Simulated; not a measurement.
Results of a calculation; reference values are marked as such.
Kinetic energies: the exact non-interacting value of the Kohn-Sham orbitals and orbital-free approximations, as 100 (|E| - |E exact|)/|E exact|, negative where the magnitude is too small. Species: Ac+ [Rn] 7s2; Cl2+ [Ne] 3s2 3p3; Ge4+ [Ar] 3d10; Eu2+ [Xe] 4f7; Bi3+ [Hg]. Code: a radial shooting solver on a logarithmic mesh with Libxc functionals. Model: non-relativistic Kohn-Sham, exchange-only PBE, spin-polarised, spherical densities, point nucleus. Every spin shell is full or empty, so the densities are truly spherical. Functionals are evaluated on that one density, not self-consistently.

functional           Ac+     Cl2+     Ge4+     Eu2+     Bi3+
exact (hartree)  23720.4  458.068  2071.45  10422.4  20092.6
Thomas-Fermi       -4.45    -7.18    -6.19    -5.02    -4.55
von Weizsacker    -65.85   -40.14   -51.62   -61.50   -65.03
TF + vW/9          -0.65    -0.52    -0.81    -0.74    -0.67
TF + vW/5          +2.38    +4.80    +3.49    +2.68    +2.44
APBEK              +0.06    +0.30    +0.03    +0.03    +0.05
revAPBEK           +0.19    +0.65    +0.26    +0.19    +0.19
Perdew 92          -0.64    -0.51    -0.80    -0.73    -0.66
Thakkar            -0.79    -0.06    -0.53    -0.73    -0.78
Pearson            -0.79    -1.50    -1.22    -0.93    -0.82
PG1               +11.91   +24.33   +18.13   +13.66   +12.24
DePristo-Kress     -0.19    +0.08    -0.15    -0.20    -0.19
Ernzerhof          -0.45    +0.09    -0.43    -0.50    -0.46

Time and hardware: 5 timed runs behind this took 0.11 to 0.27 s of wall time each (median 0.23 s), on one thread (processor not recorded).
